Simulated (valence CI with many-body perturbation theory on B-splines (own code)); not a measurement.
Results of a calculation; reference values are marked as such.
## Sensitivity of CI+MBPT for Pa20+

Level of theory: configuration interaction combined with many-body perturbation theory (CI+MBPT): three valence electrons over a frozen Dirac-Fock core [Xe] 4f14, a basis of 6 s, 6 p, 5 d, 5 f, 1 g functions for each j, with the one-electron correlation potential Σ1 (screened to all orders), the two-electron term Σ2, the three-electron term Σ3, Breit, model QED; selected single and double excitations, second order for the rest, scaled by the run's own slope (own B-spline code, finite nucleus).

No measured levels were compared; by estimate terms of the open shell hold to 2 to 4 % of their energy, and close levels can change places. Only levels of the ground parity were solved; by the run's estimate the other parity begins above the list, which can be wrong where configurations are misplaced.

The reference run has the lowest level (5d3/2^3) J=3/2 and an ionisation energy of 489.272 eV. Its largest variational space holds 2396 state functions.

Levels are named by their leading jj configuration (3d3/2^4 stands for four electrons in 3d with j = 3/2), which in mixed levels can hold well under half, so a name can repeat and another be missing. Letters in brackets count levels of one name in rising energy.

| Level | Reference (cm⁻¹) | Shift (cm⁻¹) |
| --- | --- | --- |
| (5d3/2^2 5d5/2) J=5/2 [a] | 62655 | -45 |
| (5d3/2^2 5d5/2) J=3/2 | 73277 | -41 |
| (5d3/2^2 5d5/2) J=7/2 | 79648 | -29 |
| (5d3/2^2 5d5/2) J=9/2 | 81543 | -28 |
| (5d3/2^2 5d5/2) J=1/2 | 81868 | -37 |
| (5d3/2^2 5d5/2) J=5/2 [b] | 116675 | +41 |
| (5d3/2 5d5/2^2) J=7/2 [a] | 141919 | -36 |
| (5d3/2 5d5/2^2) J=9/2 | 149271 | -45 |
| (5d3/2 5d5/2^2) J=3/2 [a] | 156738 | -4.0 |
| (5d3/2 5d5/2^2) J=1/2 | 161354 | -26 |
| (5d3/2 5d5/2^2) J=5/2 [a] | 165443 | -4.0 |
| (5d3/2 5d5/2^2) J=11/2 | 166043 | -32 |

The ionisation energy moves by -0.013 eV.

Task: Which of these changes was made?
A. correlating orbitals by l 3 3 3 3 1 → 5 5 2 0 2
B. core polarisation of operators on → off
C. Breit term on → off; QED terms on → off
D. logarithmic knot step 0.27 → 1.1

Result: A. correlating orbitals by l 3 3 3 3 1 → 5 5 2 0 2.

Timing: 5 timed runs behind this took 46 to 94 s of wall time each (median 83 s), on one thread of Arm Neoverse N1. The hosts were shared, so the times are rough.
